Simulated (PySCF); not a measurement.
Two-component Hartree-Fock for Cm⁸⁶⁺ (curium, charge +86)

Start: [Ne]. Calculated with PySCF 2.14 in an uncontracted even-tempered set (16 s from 21 bohr⁻², ratio 2.6; 14 p from 27 bohr⁻², ratio 2.6; 6 d from 28 bohr⁻², ratio 2.8; 3 f from 570 bohr⁻², ratio 2.8): generalised Hartree-Fock with the X2C-1e Hamiltonian and a Gaussian nucleus; spin-orbit coupling (SO) screened by Boettger's factors.

```csv
spinor shell,electrons,"ε, screened SO (eV)",weight of nominal j (screened SO),"rms radius, screened SO (bohr)"
1s1/2,2,-138292.3,1.000,0.0143
2s1/2,2,-33395.3,1.000,0.0571
2p1/2,2,-32659.0,1.000,0.0476
2p3/2,4,-27778.6,1.000,0.0571
```

```json
{"quantity": "E (hartree)", "screened SO": "-20073.99186"}
{"quantity": "M_J", "screened SO": "0"}
{"quantity": "⟨J²⟩", "screened SO": "0.000"}
{"quantity": "⟨L²⟩", "screened SO": "0.119"}
{"quantity": "⟨S²⟩", "screened SO": "0.119"}
```

Breit and QED terms are absent; they matter most for the inner s and p1/2 levels.

Densities and radii are taken from the X2C orbitals without a picture-change correction, which distorts them close to the nucleus.
